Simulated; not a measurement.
`CO[SiH](C)[SeH]` + PH₃ → `P[SeH]` + `CO[SiH2]C`  (ligand exchange at the Se–Si bond)

Gas-phase electronic energies from the program, PBE0-D4/def2-TZVP geometries. CCSD(T)/CBS is the MP2 limit (def2-TZVPP, def2-QZVPP) plus CCSD(T) − MP2 in def2-TZVPP, frozen cores. This one scheme is used for every species. Functionals use def2-TZVPP. B3LYP here is the variant with VWN-RPA as its local correlation; programs differ in this. For Se outer-core shells are correlated without core-valence functions, which leaves a few kJ/mol of doubt a bond. Scalar relativity is left out up to krypton. Each species was taken in one conformer, which may not be the lowest.

(1) Is it downhill or uphill in electronic energy at CCSD(T)/CBS, and by how much? (Estimate.)

(2) What do these levels give: PBE-D4, r2SCAN-D4, PBE0-D4, ωB97X-V, PBE, B3LYP, MP2/def2-TZVPP, CCSD(T)/def2-TZVPP, HF/def2-QZVPP, MP2/def2-QZVPP, MP2/CBS(def2), CCSD/CBS(def2)? (Best estimate.)

Largest T1 diagnostic among the species: 0.013.

Results:

(1) The calculation gave: Uphill: ΔE = +64.4 kJ/mol.

(2) The calculation gave: PBE-D4 60.2, r2SCAN-D4 63.4, PBE0-D4 62.1, ωB97X-V 62.0, PBE 56.5, B3LYP 53.5, MP2/def2-TZVPP 66.9, CCSD(T)/def2-TZVPP 64.9, HF/def2-QZVPP 54.0, MP2/def2-QZVPP 66.2, MP2/CBS(def2) 66.4, CCSD/CBS(def2) 63.4 kJ/mol.

The D4 term adds +5.9 kJ/mol with B3LYP and +3.5 kJ/mol with PBE0; it sums over pairs of atoms, weighted by their polarisabilities, and B3LYP, whose exchange is more repulsive, gets the larger term. In def2-TZVPP, CCSD(T) changes the Hartree–Fock value by +9.9 kJ/mol (the triples alone add +1.0 kJ/mol) and MP2 changes it by +11.9 kJ/mol.

Wall-clock times of runs on species here (4 to 13 atoms): PBE-D4/def2-TZVPP single point (4 runs), 0.7 to 2.5 s each on 2 to 4 threads, plus one NVIDIA H100 GPU for one of the runs; PBE0-D4/def2-TZVP vibrational analysis (3 runs), 8.5 s to 1.8 min each on 2 to 4 threads. They ran on various AMD EPYC, Arm Neoverse and Intel Xeon processors (where recorded). Some hosts and some GPUs were shared with other jobs. The program was a development build.
